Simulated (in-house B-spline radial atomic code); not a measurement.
## Binding energies in the einsteinium ion Es³⁴⁺

NIST's tabulated ground configuration is [Kr] 4d10 4f14 5s2 5p3; each binding energy is the energy of the ion with one electron taken from that subshell, relaxed, less that of the parent. Computed with a B-spline radial code for spherical atoms: Dirac-Hartree-Fock, average of configuration, Fermi nucleus of rms radius 5.85048 fm. Energies include first-order Breit, QED and recoil terms.

```csv
subshell,X-ray name,binding energy (eV),-ε (eV),relaxation (eV)
1s,K,139506,140556.6,94.1
2s,L1,27895.3,28083.9,49.7
3s,M1,8066.8,8120.0,22.6
3d3/2,M4,5699.1,5734.7,24.1
3d5/2,M5,5449.3,5480.3,22.9
4s,N1,2925.3,2939.4,5.7
4d3/2,N4,2061.7,2069.0,4.9
4d5/2,N5,1996.2,2002.2,4.4
4f5/2,N6,1596.2,1602.1,5.4
4f7/2,N7,1578.3,1583.6,5.2
5s,O1,1368.4,1371.7,0.6
5p,"O2,3",1207.5,1209.7,0.5
```

Relaxation = -ε minus the binding energy without Breit, QED and recoil terms.

Emission lines follow as differences of binding energies, with λ = 12398.42 eV·Å / E:

```tsv
line	holes	energy (eV)	wavelength (Å)
M5-N7	3d5/2 → 4f7/2	3871.0	3.2029
M4-N6	3d3/2 → 4f5/2	4102.9	3.0219
```

**Question.** What does it cost to remove both a 4d3/2 and a 5s electron?

**Answer.** 3480.1 eV, which is 49.97 eV more than the two single binding energies together.

**Question.** What does it cost to remove both a 1s and a 4f7/2 electron?

**Answer.** 141160 eV, which is 79.13 eV more than the two single binding energies together.

**Question.** What does it cost to remove both a 4s and a 4d3/2 electron?

**Answer.** 5055.6 eV, which is 68.47 eV more than the two single binding energies together.

Timing: 24 timed runs behind this needed 0.55 to 1.5 s of wall time each (median 0.6 s), on one thread (processor not recorded).
